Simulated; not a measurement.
A set of 12 reactions (redistribution), with CCSD(T)/CBS values in kJ/mol:

```csv
reaction,ΔE
`[NH2][In]([NH2])[OH]` + `C[O][MgH]` → `C[O][In]([NH2])[NH2]` + `[OH][MgH]`,3.4
`BCSC[SiH3]` + `FC1=C[SiH2]O1` → `BC1=C[SiH2]O1` + `FCSC[SiH3]`,12.9
`CO[SiH](O)O[SiH3]` + `[MgH][Br]` → `O[SiH](Br)O[SiH3]` + `C[O][MgH]`,100.5
`[ZnH][O][SiH2]Br` + `C[CH2][GeH3]` → `CC[SiH2]Br` + `[ZnH][O][GeH3]`,89.7
`[NH2][SnH2][OH]` + `FB(F)N[SiH3]` → `[OH][SnH2][NH][SiH3]` + `NB(F)F`,-22.1
`[SnH3][CH2][SnH3]` + `[OH][Al]([F])[SiH3]` → `[OH][Al]([SiH3])[SnH3]` + `F[CH2][SnH3]`,256.9
`[CH3][SnH]([CH3])[OH]` + `C=N/C([SiH3])=C\F` → `C=[N][SnH]([CH3])[OH]` + `C/C([SiH3])=C\F`,-29.7
`ClB1CO[SiH2]1` + `[F][InH][F]` → `B1CO[SiH2]1` + `[F][In]([F])[Cl]`,10.6
`B[SiH](F)F` + `CC(C)[O][GeH2][F]` → `CC(C)[SiH](F)F` + `B[O][GeH2][F]`,-235.9
`S[SiH](Cl)CCl` + `[OH][W](=[S])(=[S])[Cl]` → `O[SiH](S)CCl` + `[S]=[W](=[S])([Cl])[Cl]`,-28.0
`C[SiH2]P` + `CO[CH2][GaH2]` → `COC[SiH2]P` + `[CH3][GaH2]`,-3.0
`FC1([SeH])C[SiH2]1` + `N[SiH](F)Br` → `N[SiH](F)[SeH]` + `FC1(Br)C[SiH2]1`,57.0
```

Isolated molecules relaxed with PBE0-D4/def2-TZVP; ΔE leaves out vibrations. CCSD(T)/CBS adds triple-zeta CCSD(T) − MP2 to the extrapolated MP2 energy (def2 sets, frozen cores). Double bonds are as drawn, so ΔE can hold a change between cis and trans. DFT in def2-TZVPP. B3LYP here is the variant with VWN-RPA as its local correlation; programs differ in this. Elements past krypton have def2 core potentials. For Br, Ga, Ge, In, Mg, Se, Sn, W outer-core shells are correlated without core-valence functions, which leaves a few kJ/mol of doubt a bond. Scalar relativity is left out up to krypton. Each species was taken in one conformer, which may not be the lowest.

Problem. Give the mean, mean absolute and largest difference (level minus CCSD(T)/CBS, kJ/mol) for: PBE-D4, r2SCAN-D4, B3LYP-D4, ωB97X-V, PBE, r2SCAN, PBE0, SCS-MP2/def2-TZVPP, CCSD/def2-TZVPP, CCSD(T)/def2-TZVPP, HF/def2-QZVPP, MP2/def2-QZVPP, SCS-MP2/def2-QZVPP, MP2/CBS(def2). (Best estimate.)

Solution. Computed: 
```tsv
level	mean	mean absolute	largest
PBE-D4	-1.4	8.9	-37.6
r2SCAN-D4	0.5	5.4	-18.5
B3LYP-D4	-1.1	4.0	-21.0
ωB97X-V	1.0	5.2	-16.9
PBE	-1.5	9.5	-40.3
r2SCAN	0.5	5.4	-19.0
PBE0	0.1	7.1	-30.6
SCS-MP2/def2-TZVPP	-0.5	4.0	-13.1
CCSD/def2-TZVPP	1.2	2.1	10.8
CCSD(T)/def2-TZVPP	0.7	2.0	7.9
HF/def2-QZVPP	1.3	7.9	32.0
MP2/def2-QZVPP	-0.5	5.8	19.9
SCS-MP2/def2-QZVPP	-0.9	3.6	-12.9
MP2/CBS(def2)	-0.7	5.5	19.6
```

The largest T1 diagnostic in the set is 0.022, for `[OH][W](=[S])(=[S])[Cl]` (customary mark 0.02).

CCSD(T)/CBS is a level of theory with its own doubt, and the functionals carry their triple-zeta basis error, so these figures describe this set and don't rank the functionals.

Wall times of runs on species here (3 to 15 atoms): PBE-D4/def2-TZVPP single point (47 runs), 0.45 to 10 s each on 2 to 4 threads, plus one NVIDIA H100 GPU for 2 of the runs; r2SCAN-D4/def2-TZVPP single point (47 runs), 0.95 to 18 s each on 2 to 4 threads, plus one NVIDIA H100 GPU for 2 of the runs; MP2/def2-QZVPP single point (41 runs), 6.5 to 58 s each on 2 to 4 threads, plus one NVIDIA H100 GPU for 3 of the runs; CCSD(T)/def2-TZVPP single point (45 runs), 0.95 s to 11 min each on 2 to 4 threads, plus one NVIDIA H100 GPU for 4 of the runs. They ran on various AMD EPYC, Arm Neoverse and Intel Xeon processors (where recorded). Some hosts and some GPUs were shared with other jobs. The program was a development build.
